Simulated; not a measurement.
Reaction (formal exchange of groups at a Ge–Br bond): `[CH3][GeH]([CH3])[Br]` + CH₄ → `[CH3][GeH]([CH3])[CH3]` + HBr

Calculated with an electronic-structure code (gas phase, PBE0-D4/def2-TZVP geometries, no zero-point term in ΔE). CBS: MP2 limit from def2 TZ/QZ plus the TZ coupled-cluster correction, frozen cores. This one scheme is used for every species. DFT in def2-TZVPP. For Br, Ge outer-core shells are correlated without core-valence functions, which leaves a few kJ/mol of doubt a bond. Scalar relativity is left out up to krypton.

`[CH3][GeH]([CH3])[Br]`:

```xyz
11

C     0.365   -1.564    0.456
Ge    0.531    0.361    0.248
C    -1.054    1.188   -0.515
Br    2.276    0.733   -1.250
H     0.130   -2.021   -0.505
H    -0.434   -1.793    1.165
H     1.300   -1.984    0.828
H     0.964    1.047    1.556
H    -1.288    0.725   -1.474
H    -1.903    1.055    0.160
H    -0.886    2.253   -0.668
```

CH₄:

Z-matrix (Å, degrees):
```
C
H 1 1.090
H 1 1.090 2 109.5
H 1 1.090 2 109.5 3 -120.0
H 1 1.090 2 109.5 3 120.0
```

`[CH3][GeH]([CH3])[CH3]`:

```xyz
14

C     0.928    0.859    1.355
Ge    0.216   -0.461    0.098
C     0.645    0.068   -1.736
C    -1.723   -0.607    0.313
H     0.702    0.574    2.384
H     2.011    0.945    1.253
H     0.486    1.839    1.164
H     0.862   -1.837    0.391
H     0.200    1.039   -1.963
H     0.259   -0.663   -2.449
H     1.725    0.144   -1.874
H    -1.977   -0.910    1.330
H    -2.198    0.355    0.112
H    -2.134   -1.344   -0.378
```

HBr:

```xyz
2

Br   -0.124   -0.460   -0.526
H     0.124    0.460    0.526
```

```csv
species,ωB97M-V energy (Eh)
`[CH3][GeH]([CH3])[Br]`,-4731.36135
CH₄,-40.49280
`[CH3][GeH]([CH3])[CH3]`,-2197.20061
HBr,-2574.60884
```

(1) Work out ΔE.

Largest T1 diagnostic among the species: 0.009.

Results:

(1) ΔE = (-2197.20061) + (-2574.60884) − (-4731.36135) − (-40.49280) = 0.04470 Eh = +117.4 kJ/mol. CCSD(T)/CBS gives +115.2 kJ/mol.

In def2-TZVPP, CCSD(T) changes the Hartree–Fock value by −21.1 kJ/mol (the triples alone add −1.0 kJ/mol) and MP2 changes it by −16.4 kJ/mol.

Wall times of runs on species here (2 to 14 atoms): B97M-V/def2-TZVPP single point (3 runs), 1 to 6.5 s each on 2 to 4 threads; PBE0-D4/def2-TZVP vibrational analysis (3 runs), 1.7 s to 2.5 min each on 2 to 4 threads; wB97M-V/def2-TZVPP single point (4 runs), 0.9 to 23 s each on 2 to 4 threads; CCSD(T)/def2-TZVPP single point (4 runs), 0.55 s to 2.8 min each on 2 to 4 threads, plus one NVIDIA H100 GPU for one of the runs. They ran on AMD EPYC 7R13 or Intel Xeon Platinum 8488C (where recorded). Some hosts and some GPUs were shared with other jobs. The program was a development build.
